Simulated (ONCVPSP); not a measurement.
revPBE ONCV dataset for thorium, scalar-relativistic all-electron reference.

Input for ONCVPSP 4.0.1:

```
# ATOM AND REFERENCE CONFIGURATION
# atsym  z   nc   nv     iexc    psfile
  Th 90.00   14    3  -102130      upf
#
#   n    l    f
    1    0    2.00
    2    0    2.00
    2    1    6.00
    3    0    2.00
    3    1    6.00
    3    2   10.00
    4    0    2.00
    4    1    6.00
    4    2   10.00
    4    3   14.00
    5    0    2.00
    5    1    6.00
    5    2   10.00
    6    0    2.00
    6    1    6.00
    6    2    2.00
    7    0    1.00
#
# PSEUDOPOTENTIAL AND OPTIMIZATION
# lmax
    3
#
#   l,   rc,      ep,       ncon, nbas, qcut
    0    2.65    0.00    4    8    3.10
    1    3.25    0.00    4    9    3.30
    2    4.00    0.00    3    8    3.10
    3    3.85    0.32    3    7    2.80
#
# LOCAL POTENTIAL
# lloc, lpopt,  rc(5),   dvloc0
    4    5    2.30    4.00
#
# VANDERBILT-KLEINMAN-BYLANDER PROJECTORs
# l, nproj, debl
    0    2    2.00
    1    1    2.00
    2    2    1.90
    3    2    3.40
#
# MODEL CORE CHARGE
# icmod, fcfact, rcfact
    3    3.25    1.05
#
# LOG DERIVATIVE ANALYSIS
# epsh1, epsh2, depsh
   -3.00    5.00    0.02
#
# OUTPUT GRID
# rlmax, drl
    6.00    0.01
#
# TEST CONFIGURATIONS
# ncnf
    4
# nvcnf
#   n    l    f
    3
    6    1    6.00
    6    2    2.00
    7    0    2.00
#
    3
    6    1    6.00
    6    2    2.00
    7    0    0.00
#
    3
    6    1    6.00
    6    2    1.00
    7    0    0.00
#
    4
    6    1    6.00
    6    2    2.00
    7    0    0.00
    7    1    1.00
#
```

Command:

```bash
oncvpsp.x < Th.dat > Th.out
```

Output (shortened: citation, most of the input echo, consistency checks and plot data are left out):

```
ONCVPSP  (Optimized Norm-Conservinng Vanderbilt PSeudopotential)
scalar-relativistic version 4.0.1

#   n    l    f        energy (Ha)
    1    0    2.00    -4.0450813E+03
    2    0    2.00    -7.5027045E+02
    2    1    6.00    -6.2751979E+02
    3    0    2.00    -1.8820861E+02
    3    1    6.00    -1.5395446E+02
    3    2   10.00    -1.2333208E+02
    4    0    2.00    -4.7489934E+01
    4    1    6.00    -3.6296610E+01
    4    2   10.00    -2.4719706E+01
    4    3   14.00    -1.2325440E+01
    5    0    2.00    -1.0630192E+01
    5    1    6.00    -7.2237846E+00
    5    2   10.00    -3.5605368E+00
    6    0    2.00    -1.9049955E+00
    6    1    6.00    -1.0764871E+00
    6    2    2.00    -3.1592694E-01
    7    0    1.00    -3.4419417E-01

Reference configufation results
  iterations    21
  all-electron total energy (Ha)   -2.64478601D+04

Begin loop to  construct optimized pseudo wave functions
and semi-local pseudopoentials for all angular momenta

   Wellstate for l =  0  n =  9
     eigenvalue =   1.6558
     asymptotic potential =   2.1558
     half-point radius =  4.8576

Calculating optimized projector #   1

 for l=   0

    Fraction of norm inside rc  0.147277
    Optimizing pswf for qcut=   3.09 a_B^-1,  ecut=   4.78 Ha

optimize: ERROR ps0norm > uunorm, code will stop
```

The run stopped because the continuity conditions at rc already need more norm inside rc than the all-electron wave has, so norm conservation cannot be met.

The run took about 0.32 s on one core of a shared server CPU.
